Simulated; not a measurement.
Values are calculated unless marked as measured or tabulated.
Cs III, configuration [Kr] 4d10 5s2 5p5. Level of theory: scalar-relativistic Kohn-Sham, PBEsol, spin-polarised, spherical densities, finite nucleus; open shells are filled with parallel spins first (spin-orbit coupling, left out, can overturn this in heavy ions); Fermi nuclear charge, rms radius 4.8041 fm (a radial shooting solver on a logarithmic mesh with Libxc functionals).

Unscreened Slater integrals over Kohn-Sham orbitals (cm^-1). They are taken over the spin-up orbitals. Empty in this configuration: 5d.

integral    value
F0(5p,5p)   99728
F2(5p,5p)   54007
F0(5p,5s)  106670
G1(5p,5s)   71328
F0(5p,4d)  124440
F2(5p,4d)   35281
G1(5p,4d)   10514
G3(5p,4d)   10007
F0(5p,5d)   79008
F2(5p,5d)   37761
G1(5p,5d)   42942
G3(5p,5d)   26650
F0(5s,5s)  115810
F0(5s,4d)  141390
G2(5s,4d)   16568
F0(5s,5d)   81864
G2(5s,5d)   26096
F0(4d,4d)  236640
F2(4d,4d)  120160
F4(4d,4d)   80041
F0(4d,5d)   88752
F2(4d,5d)   16582
F4(4d,5d)  6798.0
G0(4d,5d)  3699.3
G2(4d,5d)  4385.6
G4(4d,5d)  3576.0
F0(5d,5d)   68199
F2(5d,5d)   36007
F4(5d,5d)   23915

Derived for the open shells (J is the average intra-shell exchange parameter used in DFT+U). 5p: J = F2/5 = 10800 cm^-1.

The calculation behind this took 0.18 s of wall time on one thread (processor not recorded).
